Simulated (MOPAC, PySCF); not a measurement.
Relaxed torsion scan: SMILES CC(C)(C)CCC(F)(F)F. Scanned: dihedral C2–C5–C6–C7; all other coordinates were relaxed at GFN2-xTB. Points at φ and −φ are mirror images. Heavy atoms are numbered in the order of the SMILES CC(C)(C)CCC(F)(F)F, hydrogens after them in the order of the atoms that carry them; the mirror image has the same energies with the sign of each dihedral reversed.

- RKS-B3LYP/6-31G* = restricted B3LYP/6-31G*, spherical d, density fitting // GFN2-xTB (PySCF)
- PM6, restricted, heats of formation // GFN2-xTB (MOPAC)
- RKS-LDA (SVWN5)/6-31G* = restricted LDA (SVWN5)/6-31G*, spherical d, density fitting // GFN2-xTB (PySCF)

Energies in kcal/mol, each method relative to its own lowest point.

```csv
φ / °,RKS-B3LYP/6-31G*,PM6,RKS-LDA (SVWN5)/6-31G*
-160,0.5,0.2,0.5
-140,1.7,0.8,1.6
-120,2.0,1.2,1.6
-100,2.5,2.3,1.5
-80,3.0,3.0,1.7
-60,2.8,4.3,1.0
-40,5.2,7.1,3.4
-20,8.5,10.0,6.8
0,10.9,11.5,9.5
20,8.5,10.0,6.8
40,5.2,7.1,3.4
60,2.8,4.3,1.0
80,3.0,3.0,1.7
100,2.5,2.3,1.5
120,2.0,1.2,1.6
140,1.7,0.8,1.6
160,0.5,0.2,0.5
180,0.0,0.0,0.0
```
